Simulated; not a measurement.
Q: All-electron atom: Db3+ in [Rn] 5f14 6d2 (the NIST ground configuration). Method: scalar-relativistic Kohn-Sham, AM05, spin-polarised, spherical densities, finite nucleus; open shells are filled with parallel spins first (spin-orbit coupling, left out, can overturn this in heavy ions); Fermi nuclear charge, rms radius 5.96 fm (estimated from 0.836 A^(1/3) + 0.57 fm); computed with a radial shooting solver on a logarithmic mesh with Libxc functionals. Some entries of the table are withheld. Estimate them.

| orbital | occ. | eigenvalue (eV) | <r^2> (bohr^2) | <1/r> (bohr^-1) |
|---|---|---|---|---|
| 1s down | 1 | -161547.6 | 0.0001758 | 159.6 |
| 1s up | 1 | -161547.6 | 0.0001758 | 159.6 |
| 2s up | 1 | -31906.61 | 0.002578 | 37.70 |
| 2s down | 1 | -31906.56 | 0.002578 | 37.70 |
| 2p up | 3 | -25023.60 | 0.002516 | 28.71 |
| 2p down | 3 | -25023.56 | 0.002516 | 28.71 |
| 3s up | 1 | -8406.128 | 0.01662 | 13.65 |
| 3s down | 1 | -8406.114 | 0.01662 | 13.65 |
| 3p up | 3 | -6549.538 | 0.01902 | 11.19 |
| 3p down | 3 | -6549.524 | 0.01902 | 11.19 |
| 3d up | 5 | -5260.544 | 0.01607 | 10.19 |
| 3d down | 5 | -5260.517 | 0.01607 | 10.19 |
| 4s up | 1 | -2323.806 | 0.07476 | 5.989 |
| 4s down | 1 | -2323.774 | 0.07476 | 5.989 |
| 4p up | 3 | -1720.980 | 0.09135 | 5.036 |
| 4p down | 3 | -1720.949 | 0.09135 | 5.036 |
| 4d up | 5 | -1229.986 | 0.09850 | 4.530 |
| 4d down | 5 | -1229.948 | 0.09850 | 4.530 |
| 4f up | 7 | -749.4786 | 0.09108 | 4.186 |
| 4f down | 7 | -749.4449 | 0.09108 | 4.186 |
| 5s up | 1 | -577.9572 | 0.2968 | 2.808 |
| 5s down | 1 | -577.8851 | 0.2968 | 2.808 |
| 5p up | 3 | -380.9642 | 0.3899 | 2.348 |
| 5p down | 3 | -380.9046 | 0.3899 | 2.348 |
| 5d up | 5 | -208.2774 | 0.5166 | 1.984 |
| 5d down | 5 | -208.2169 | 0.5163 | 1.984 |
| 6s up | 1 | -111.3183 | 1.375 | 1.208 |
| 6s down | 1 | -110.8566 | 1.365 | 1.212 |
| 6p up | 3 | -64.3073 | 2.200 | 0.9253 |
| 6p down | 3 | -63.3078 | 2.167 | 0.9336 |
| 5f up | 7 | -50.7580 | 0.9618 | 1.465 |
| 5f down | 7 | -50.5078 | 0.9475 | 1.472 |
| 6d up | 2 | -28.0382 | (1) | 0.6137 |
| 6d down | 0 | -26.4397 | (2) | 0.6149 |

A: 
(1) 6d up <r^2> (bohr^2): 4.779
(2) 6d down <r^2> (bohr^2): 4.851

Cost: the run behind this took 0.36 s (wall time) on one thread of Arm Neoverse V2. The host was shared with other jobs, which can slow a run.
